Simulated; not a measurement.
The same molecule with X = F, Cl, Br, I. PBE0-D4/def2-TZVP geometries, multiplicity 1. Each molecule was computed in one conformer, which needn't be the lowest.

Elements past krypton have def2 core potentials. Scalar relativity is left out up to krypton.

| X | molecule | mean X–C bond length / Å | HOMO–LUMO gap (B3LYP/def2-TZVPP) / eV | LUMO energy (PBE/def2-TZVPP) / eV | zero-point energy (PBE0-D4/def2-TZVP) / kJ/mol |
| --- | --- | --- | --- | --- | --- |
| F | `OC(O)F` | 1.359 | 9.31 | 0.05 | 130.7 |
| Cl | `OC(O)Cl` | 1.794 | 8.73 | -0.32 | 126.0 |
| Br | `OC(O)Br` | 1.971 | 7.40 | -1.11 | 124.2 |

(1) Give the row for X = I, `OC(O)I`. (Estimate.)

## Answers

(1) Computed: 
| X | molecule | mean X–C bond length / Å | HOMO–LUMO gap (B3LYP/def2-TZVPP) / eV | LUMO energy (PBE/def2-TZVPP) / eV | zero-point energy (PBE0-D4/def2-TZVP) / kJ/mol |
| --- | --- | --- | --- | --- | --- |
| I | `OC(O)I` | 2.186 | 5.83 | -1.88 | 122.9 |

From F to I the mean X–C bond length rises at each step, by 0.827 Å in all; the HOMO–LUMO gap (B3LYP/def2-TZVPP) falls at each step, by 3.48 eV in all; the LUMO energy (PBE/def2-TZVPP) falls at each step, by 1.93 eV in all; the zero-point energy (PBE0-D4/def2-TZVP) falls at each step, by 7.8 kJ/mol in all. Bonds lengthen as the atom grows down the group.

B3LYP here is the variant with VWN-RPA as its local correlation; programs differ in this.

Spin–orbit coupling is left out; it splits and shifts lone-pair levels of the heavy atoms by tenths of an eV.

Positive LUMOs are unbound, so they and the gaps depend on the basis.

Wall-clock times of runs on species here (7 atoms): PBE0-D4/def2-TZVPP single point (4 runs), 1.7 to 3.6 s each; PBE0-D4/def2-TZVP relaxation (4 runs), 15 to 26 s each; PBE0-D4/def2-TZVP vibrational analysis (4 runs), 60 s to 2 min each. They ran on 2 threads of various Arm Neoverse and Intel Xeon processors. The hosts were shared with other jobs. The program was a development build.
